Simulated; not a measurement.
Es+, 98 electrons, occupied as [Rn] 5f11.5 7s0.5 (fractional occupations, a model configuration).

Calculated with a radial shooting solver on a logarithmic mesh with Libxc functionals: Dirac Kohn-Sham, BLYP, spin-unpolarised, spherical densities, finite nucleus; open shells are shared between the two j in proportion to 2j + 1; Fermi nuclear charge, rms radius 5.85 fm (estimated from 0.836 A^(1/3) + 0.57 fm).

Energy parts (eV):
part                       energy
total                  -924392.00
kinetic                1181396.45
electron-nucleus      -2431667.56
Hartree                 340884.29
exchange-correlation    -15005.19

Orbitals (lengths in bohr, moments of r in powers of bohr; r(max) is where P^2 peaks):
orbital     occ.  eigenvalue (eV)      <r^2>   <1/r>    r(max)      <r>
1s1/2          2        -138601.4  0.0002116   140.6  0.007067  0.01220
2s1/2          2        -26638.49   0.003075   36.19   0.04325  0.05032
2p1/2          2        -25792.74   0.002077   36.24   0.03013  0.04024
2p3/2          4        -20242.47   0.003233   24.83   0.04002  0.05148
3s1/2          2        -6879.842    0.01996   13.04    0.1226   0.1315
3p1/2          2        -6484.313    0.01776   12.97    0.1129   0.1229
3p3/2          4        -5181.080    0.02379   9.941    0.1323   0.1430
3d3/2          4        -4555.812    0.01768   9.845    0.1011   0.1227
3d5/2          6        -4303.424    0.01926   9.284    0.1062   0.1285
4s1/2          2        -1826.448    0.09118   5.598    0.2719   0.2839
4p1/2          2        -1642.300    0.08997   5.494    0.2670   0.2808
4p3/2          4        -1290.159     0.1158   4.455    0.3039   0.3193
4d3/2          4        -998.3723     0.1130   4.282    0.2906   0.3133
4d5/2          6        -935.5018     0.1209   4.084    0.3008   0.3243
4f5/2          6        -550.9609     0.1101   3.843    0.2515   0.3076
4f7/2          8        -533.6126     0.1137   3.769    0.2559   0.3129
5s1/2          2        -419.7194     0.3746   2.537    0.5544   0.5786
5p1/2          2        -343.9642     0.3996   2.427    0.5658   0.5963
5p3/2          4        -253.5367     0.5156   2.029    0.6396   0.6776
5d3/2          4        -142.4623     0.6276   1.808    0.6784   0.7431
5d5/2          6        -129.0715     0.6761   1.729    0.7017   0.7713
5f5/2    4.92857          -9.4156      1.718   1.174    0.8421    1.164
5f7/2    6.57143          -7.6836      1.933   1.128    0.8608    1.223
6s1/2          2         -61.8056      1.853   1.047     1.168    1.286
6p1/2          2         -39.6281      2.347  0.9227     1.268    1.442
6p3/2          4         -26.2081      3.424  0.7425     1.494    1.737
7s1/2        0.5          -8.8658      14.85  0.3432     3.140    3.633

The highest occupied level is 5f7/2 at -7.684 eV. The density falls to 0.001 e/bohr^3 at r = 4.15 bohr. The electron density at the nucleus is 1.121e+07 e/bohr^3. Summed over all electrons, <r^2> = 64.83 bohr^2, which gives a Langevin (diamagnetic) susceptibility term of -51.3 x 10^-6 cm^3/mol.

Run time: the run behind this took 0.19 s on one thread (processor not recorded).
